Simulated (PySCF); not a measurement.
# Spinor energies of Db⁹⁵⁺ (dubnium, charge +95)

Start: [Ne]. Calculated with PySCF 2.14 in an uncontracted even-tempered set (16 s from 100 bohr⁻², ratio 2.4; 14 p from 140 bohr⁻², ratio 2.4; 5 d from 460 bohr⁻², ratio 2.6; 4 f from 690 bohr⁻², ratio 2.6): generalised Hartree-Fock with the X2C-1e Hamiltonian and a Gaussian nucleus; one run each with spin-orbit coupling (SO) switched off, then screened by Boettger's factors.

| spinor shell | electrons | ε, spin-free (eV) | ε, screened SO (eV) | weight of nominal j (screened SO) | rms radius, screened SO (bohr) |
| --- | --- | --- | --- | --- | --- |
| 1s1/2 | 2 | -172948.7 | -172805.7 | 1.000 | 0.0122 |
| 2s1/2 | 2 | -42486.2 | -42449.4 | 1.000 | 0.0493 |
| 2p1/2 | 2 | -35666.6 | -41600.1 | 1.000 | 0.0406 |
| 2p3/2 | 4 | -35666.6 | -33828.8 | 1.000 | 0.0515 |

```tsv
quantity	spin-free	screened SO
E (hartree)	-24800.41737	-24971.33595
M_J	0	0
⟨J²⟩	0.000	0.000
⟨L²⟩	0.000	0.191
⟨S²⟩	0.000	0.191
```

Breit and QED terms are absent; they matter most for the inner s and p1/2 levels.

Densities and radii are taken from the X2C orbitals without a picture-change correction, which distorts them close to the nucleus.

Without spin-orbit coupling the j labels of p, d and f shells carry no meaning; the spin-free column gives the mean over the occupied spinors of each nl shell.
